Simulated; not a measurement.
A set of 12 reactions (group exchange), with CCSD(T)/CBS values in kJ/mol:

| reaction | ΔE |
| --- | --- |
| `C=C=[C](C)[GaH2]` + `[SiH3][SiH2]SS` → `[SiH3][SiH2][S][GaH2]` + `C=C=C(C)S` | -93.2 |
| `C[O][GaH][Br]` + `C[SiH3]` → `C[SiH2][GaH][Br]` + CH₃OH | 43.6 |
| `[NH2][InH][CH2][SeH]` + CH₃NH₂ → `N[CH2][InH][NH2]` + `C[SeH]` | 24.3 |
| `FC(F)(F)[O][GeH2][O]C(F)(F)F` + `FCF` → `FC(F)(F)[O][GeH3]` + `FC(F)OC(F)(F)F` | 83.2 |
| `C[O][W](=[O])(=[O])[Cl]` + CH₄ → `[CH3][W](=[O])(=[O])[Cl]` + CH₃OH | 120.2 |
| `C[SiH2]O[SiH2]F` + `NC(O)O` → `NC(O)(O)[SiH2]F` + `C[SiH2]O` | 164.9 |
| `[NH2][Nb](=[O])([F])[Cl]` + CH₄ → `[CH3][Nb]([NH2])(=[O])[Cl]` + H–F | 175.4 |
| `BC[Te][SiH3]` + `C[SiH3]` → `[SiH3]C[Te][SiH3]` + `BC` | 44.5 |
| `BC[Te][SiH3]` + `[CH3][AlH2]` → `[CH3][AlH][Te][SiH3]` + `BC` | -125.3 |
| `[GaH2][BH][SiH2]I` + `CCF` → `C[BH][GaH2]` + `FC[SiH2]I` | 9.9 |
| `CCBC[SiH3]` + BH₃ → `BBCC` + `C[SiH3]` | 24.4 |
| `[CH3][Ga]([F])[TeH]` + CH₄ → `[CH3][Ga]([CH3])[TeH]` + H–F | 103.5 |

Isolated molecules relaxed with PBE0-D4/def2-TZVP; ΔE leaves out vibrations. CCSD(T)/CBS adds triple-zeta CCSD(T) − MP2 to the extrapolated MP2 energy (def2 sets, frozen cores). This one scheme is used for every species. DFT in def2-TZVPP. B3LYP here is the variant with VWN-RPA as its local correlation; programs differ in this. Elements past krypton have def2 core potentials. For Br, Ga, Ge, I, In, Nb, Se, Te, W outer-core shells are correlated without core-valence functions, which leaves a few kJ/mol of doubt a bond. Scalar relativity is left out up to krypton. One conformer a species, not always the lowest. Close contacts that the SMILES don't draw, and that count in the energies: Te···B 2.46 Å in `BC[Te][SiH3]`; I···B 2.59 Å in `[GaH2][BH][SiH2]I`.

Give the mean, mean absolute and largest difference (level minus CCSD(T)/CBS, kJ/mol) for: PBE-D4, r2SCAN-D4, PBE0-D4, B3LYP-D4, B2PLYP, PBE, PBE0, B3LYP, HF/def2-TZVPP, HF/def2-QZVPP, MP2/def2-QZVPP, SCS-MP2/def2-QZVPP, HF/CBS(def2), CCSD/CBS(def2). (Best estimate.)

The program gave:
| level | mean | mean absolute | largest |
| --- | --- | --- | --- |
| PBE-D4 | -1.2 | 10.8 | -21.1 |
| r2SCAN-D4 | 1.4 | 8.1 | 22.0 |
| PBE0-D4 | -2.4 | 6.3 | -13.5 |
| B3LYP-D4 | 0.9 | 7.7 | 18.0 |
| B2PLYP | 2.8 | 7.7 | 18.6 |
| PBE | -1.1 | 11.7 | -19.4 |
| PBE0 | -2.2 | 7.5 | -13.1 |
| B3LYP | 1.0 | 10.7 | 24.4 |
| HF/def2-TZVPP | -0.1 | 18.6 | -43.0 |
| HF/def2-QZVPP | 0.5 | 19.0 | -43.8 |
| MP2/def2-QZVPP | 3.2 | 3.7 | 8.3 |
| SCS-MP2/def2-QZVPP | 3.3 | 4.9 | 11.4 |
| HF/CBS(def2) | 0.6 | 19.1 | -44.0 |
| CCSD/CBS(def2) | -1.3 | 2.9 | -8.6 |

The largest T1 diagnostic in the set is 0.023, for `[CH3][W](=[O])(=[O])[Cl]` (customary mark 0.02).

CCSD(T)/CBS is a level of theory with its own doubt, and the functionals carry their triple-zeta basis error, so these figures describe this set and don't rank the functionals.

Wall-clock times of runs on species here (2 to 16 atoms): PBE-D4/def2-TZVPP single point (40 runs), 0.2 to 7 s each on 2 to 4 threads, plus one NVIDIA H100 GPU for one of the runs; B3LYP-D4/def2-TZVPP single point (40 runs), 0.25 to 13 s each on 2 to 4 threads, plus one NVIDIA H100 GPU for one of the runs; MP2/def2-QZVPP single point (30 runs), 4.9 to 59 s each on 2 to 4 threads, plus one NVIDIA H100 GPU for one of the runs; PBE0-D4/def2-TZVP vibrational analysis (35 runs), 1.2 s to 5.3 min each on 2 to 4 threads, plus one NVIDIA H100 GPU for one of the runs. They ran on various AMD EPYC, Arm Neoverse and Intel Xeon processors (where recorded). Some hosts and some GPUs were shared, so the times are rough. The program was a development build.
